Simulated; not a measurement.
`[NH2][Hf]([F])([F])[Cl]` + `Sc1ccccc1` → `[F][Hf]([F])([Cl])[c]1ccccc1` + `NS`  (formal exchange of groups at the Hf–N bond)

Gas-phase electronic energies from the program, PBE0-D4/def2-TZVP geometries. CCSD(T)/CBS is the MP2 limit (def2-TZVPP, def2-QZVPP) plus CCSD(T) − MP2 in def2-TZVPP, frozen cores. This one scheme is used for every species. Elements past krypton have def2 core potentials. For Hf outer-core shells are correlated without core-valence functions, which leaves a few kJ/mol of doubt a bond. Each species was taken in one conformer, which may not be the lowest.

```tsv
species	CCSD(T)/CBS(def2) energy (Eh)
`[NH2][Hf]([F])([F])[Cl]`	-763.45993
`Sc1ccccc1`	-629.69868
`[F][Hf]([F])([Cl])[c]1ccccc1`	-938.83773
`NS`	-454.25783
```

Work out ΔE.

ΔE = (-938.83773) + (-454.25783) − (-763.45993) − (-629.69868) = 0.06305 Eh = +1.72 eV.

Largest T1 diagnostic among the species: 0.015.

Leaving LDA and LC-ωPBE aside and taking each functional with its dispersion term where it has one, the values, not all of them listed here, spread over 0.08 eV, from ωB97M-V to r2SCAN-D4. LDA lies +0.09 eV from PBE without D4.

Wall times of runs on species here: PBE0-D4/def2-TZVP vibrational analysis (4 runs), 9 s to 4.2 min each. They ran on 2 to 4 threads of AMD EPYC 7R13 or Arm Neoverse V2 (where recorded), plus one NVIDIA H100 GPU for 2 of the runs. Some shared hosts and GPUs; development build.
